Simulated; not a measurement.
Reactions of C3H9FSi, SMILES `CC[SiH](C)F`.

Calculated with an electronic-structure code (gas phase, PBE0-D4/def2-TZVP geometries, no zero-point term in ΔE). CCSD(T)/CBS is the MP2 limit (def2-TZVPP, def2-QZVPP) plus CCSD(T) − MP2 in def2-TZVPP, frozen cores. This one scheme is used for every species. Functionals use def2-TZVPP. For Br, Se outer-core shells are correlated without core-valence functions, which leaves a few kJ/mol of doubt a bond. Scalar relativity is left out up to krypton. Each species was taken in one conformer, which may not be the lowest.

```tsv
reaction	CCSD(T)/CBS(def2) (kJ/mol)
`CC[SiH](C)F` + HCl → `C[SiH](F)CCl` + CH₄	15
`CC[SiH](C)F` → `CC[Si]F` + CH₄	199
`CC[SiH](C)F` → `CCC` + `F[SiH]`	252
`CC[SiH](C)F` + BH₃ → `B[SiH](C)CC` + H–F	?
`CC[SiH](C)F` + H₂S → `C[SiH](F)CS` + CH₄	?
`CC[SiH](C)F` + H₂Se → `C[SiH](F)[SeH]` + `CC`	-72
`CC[SiH](C)F` + BH₃ → `B[SiH](F)CC` + CH₄	?
`CC[SiH](C)F` + H₂ → `CC[SiH2]C` + H–F	125
`CC[SiH](C)F` + `BBO` → `BBO[SiH](C)F` + `CC`	-112
`CC[SiH](C)F` + HBr → `C[SiH](F)Br` + `CC`	-108
```

Problem. Fill in the missing values. (Estimate.)

Solution. The calculation gave: `CC[SiH](C)F` + BH₃ → `B[SiH](C)CC` + H–F: +165.6 kJ/mol; `CC[SiH](C)F` + H₂S → `C[SiH](F)CS` + CH₄: -2.6 kJ/mol; `CC[SiH](C)F` + BH₃ → `B[SiH](F)CC` + CH₄: +24.2 kJ/mol.

Largest T1 diagnostic: 0.015, for `F[SiH]`.

Wall times of runs on species here (2 to 16 atoms): PBE0-D4/def2-TZVPP single point (22 runs), 0.05 to 4.1 s each; MP2/def2-QZVPP single point (12 runs), 6.5 to 39 s each. They ran on 2 to 4 threads of various AMD EPYC, Arm Neoverse and Intel Xeon processors (where recorded). Some hosts were shared, and the program was a development build.
